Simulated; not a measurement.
`[SiH3]O[SiH]([SiH3])Cl` + H₂O → `O[SiH]([SiH3])Cl` + silanol at 298.15 K and 1 bar (formal hydrolysis of the Si–O bond).

Computed with an electronic-structure code on PBE0-D4/def2-TZVP structures; ΔE is electronic, products minus reactants. CCSD(T)/CBS is the MP2 limit (def2-TZVPP, def2-QZVPP) plus CCSD(T) − MP2 in def2-TZVPP, frozen cores. This one scheme is used for every species. Each species was taken in one conformer, which may not be the lowest.

| species | CCSD(T)/CBS energy (Eh) | H − E (kJ/mol) | S (J/(mol·K)) |
| --- | --- | --- | --- |
| `[SiH3]O[SiH]([SiH3])Cl` | -1406.52878 | 200.1 | 423.6 |
| H₂O | -76.37941 | 66.4 | 188.7 |
| `O[SiH]([SiH3])Cl` | -1116.20942 | 151.6 | 352.3 |
| `O[SiH3]` | -366.69042 | 113.5 | 257.8 |

H − E and S are ideal-gas, rigid-rotor, harmonic terms from PBE0-D4/def2-TZVP, for one conformer and one mirror image of each species. 1 Eh = 2625.50 kJ/mol, R = 8.31446 J/(mol·K).

Question: By hand: ΔE, ΔH, ΔS and ΔG.

Answer: ΔE = (-1116.20942) + (-366.69042) − (-1406.52878) − (-76.37941) = 0.00835 Eh = 21.9 kJ/mol. Δ(H − E) = 151.6 + 113.5 − 200.1 − 66.4 = -1.4, so ΔH = 20.5 kJ/mol. ΔS = 352.3 + 257.8 − 423.6 − 188.7 = -2.2 J/(mol·K). ΔG = 20.5 − 298.15 × (-2.2)/1000 = 21.2 kJ/mol.

Question: By hand: the equilibrium constant, and the temperature at which ΔG would vanish if ΔH and ΔS stayed fixed.

Answer: log₁₀ K = −ΔG/(RT ln 10) = -3.7. ΔH and −TΔS have one sign here, so there is no such temperature. One of them is within its doubt of zero, so this could turn.

The number of gas molecules stays the same, so ΔS is small and ΔH decides. A doubt of 5 kJ/mol in ΔE shifts log₁₀ K by 0.9 here. Other conformers and mirror images would add mixing entropy, several J/(mol·K) or more a flexible species. Modes under 60 cm⁻¹, often nearly free rotors, make the harmonic entropy too high. These are equilibria of isolated gas molecules and say nothing of rates. Largest T1 diagnostic: 0.012 (customary marks: 0.02 for closed shells, 0.045 for open ones).

Wall-clock times of runs on species here (3 to 12 atoms): CCSD(T)/def2-QZVPP single point, 1.4 s on 2 threads; PBE0-D4/def2-TZVPP single point (4 runs), 0.2 to 6 s each on 2 to 4 threads; PBE0-D4/def2-TZVP relaxation (4 runs), 0.8 s to 2.1 min each on 2 to 4 threads; MP2/def2-QZVPP single point (3 runs), 4.3 to 32 s each on 2 to 4 threads; CCSD(T)/def2-TZVPP single point (4 runs), 0.3 s to 3.5 min each on 2 to 4 threads; PBE0-D4/def2-TZVP vibrational analysis (4 runs), 0.8 s to 3.6 min each on 2 to 4 threads. The processor was AMD EPYC 7B13 (where recorded). Some hosts were shared, so the times are rough. The program was a development build.
